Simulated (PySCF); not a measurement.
Compound: C₆H₃FS₂.
Atom-mapped SMILES: `[F:1][c:2]1[cH:3][c:4]2[s:5][cH:6][cH:7][c:8]2[s:9]1` (hydrogens: H10 on C3; H11 on C6; H12 on C7)

Computed by this run: PBE0/def2-SV(P) geometry optimisation, gas phase (PySCF); density fitting, grid level 1; the optimiser is geomeTRIC in internal coordinates, started from a GFN2-xTB structure.

Step 0: E = -30626.5086 eV
```
atom  x, y, z in Å  |  force x, y, z in eV/Å
F1      3.5828    0.4528    0.3265   -0.608  -0.022  -0.002
C2      2.2688    0.2907    0.1794    0.855   0.197   0.229
C3      1.6596   -0.4233   -0.7985   -0.005   0.043   0.059
C4      0.2592   -0.3665   -0.6274   -0.296  -0.027  -0.029
S5     -1.0937   -1.0215   -1.4728    0.039   0.066   0.101
C6     -2.1777   -0.2805   -0.3446    0.223  -0.259  -0.386
C7     -1.5528    0.4306    0.6278    0.138   0.056   0.069
C8     -0.1528    0.3827    0.4667    0.294   0.009   0.005
S9      1.1966    1.0477    1.3260    0.070  -0.010  -0.020
H10     2.1735   -0.9490   -1.5800    0.423  -0.287  -0.435
H11    -3.2311   -0.4237   -0.4786   -0.746  -0.073  -0.055
H12    -2.0584    0.9587    1.4142   -0.387   0.307   0.464
```

Step 1: E = -30626.5491 eV
```
atom  x, y, z in Å  |  force x, y, z in eV/Å
F1      3.5792    0.4760    0.3320    0.122  -0.046  -0.012
C2      2.2877    0.2870    0.1754   -0.165   0.073   0.051
C3      1.6763   -0.4320   -0.8063    0.073  -0.060  -0.076
C4      0.2632   -0.3739   -0.6278   -0.048  -0.025  -0.021
S5     -1.0996   -1.0205   -1.4661    0.009  -0.019  -0.039
C6     -2.1932   -0.2800   -0.3480   -0.049  -0.010  -0.001
C7     -1.5603    0.4324    0.6344   -0.042   0.041   0.062
C8     -0.1499    0.3750    0.4687    0.038   0.035   0.036
S9      1.2065    1.0388    1.3218    0.004   0.007   0.004
H10     2.2164   -0.9596   -1.5946   -0.023   0.031   0.030
H11    -3.2692   -0.4129   -0.4810    0.058  -0.007  -0.001
H12    -2.0830    0.9686    1.4301    0.023  -0.020  -0.034
```

**Question.** Estimate the geometry and energy of step 2. (The exact step hangs on the optimiser's Hessian estimate; all steps are aligned on step 1, rigid shifts and turns removed.)

**Answer.** E = -30626.5493 eV, largest force 0.101 eV/Å
```
atom  x, y, z in Å  |  force x, y, z in eV/Å
F1      3.5798    0.4498    0.3321    0.043   0.050   0.052
C2      2.2821    0.2892    0.1776    0.044  -0.020  -0.057
C3      1.6753   -0.4271   -0.8094   -0.073   0.019   0.068
C4      0.2621   -0.3671   -0.6287   -0.003  -0.007  -0.041
S5     -1.0965   -1.0187   -1.4693    0.010   0.019   0.048
C6     -2.1892   -0.2841   -0.3460   -0.062   0.015   0.003
C7     -1.5615    0.4358    0.6350    0.013  -0.024  -0.020
C8     -0.1503    0.3836    0.4686    0.002  -0.009  -0.031
S9      1.2053    1.0497    1.3215    0.029  -0.041  -0.027
H10     2.2160   -0.9552   -1.5951    0.003   0.005   0.011
H11    -3.2626   -0.4265   -0.4770   -0.004  -0.002  -0.001
H12    -2.0863    0.9693    1.4294   -0.002  -0.003  -0.003
```

The energy changes by -0.0003 eV. The first-order estimate −F·Δx gives -0.0033 eV and the mean of the old and new forces, exact on a quadratic surface, -0.0003 eV. The step makes an angle of 73° with the force vector and moves no atom by more than 0.026 Å.

The cost below is that of the whole optimisation. On Arm Neoverse N1, one thread, shared host with 64 logical CPUs at a one-minute load of 60, this took 68 s and 0.62 GiB of memory at its peak.
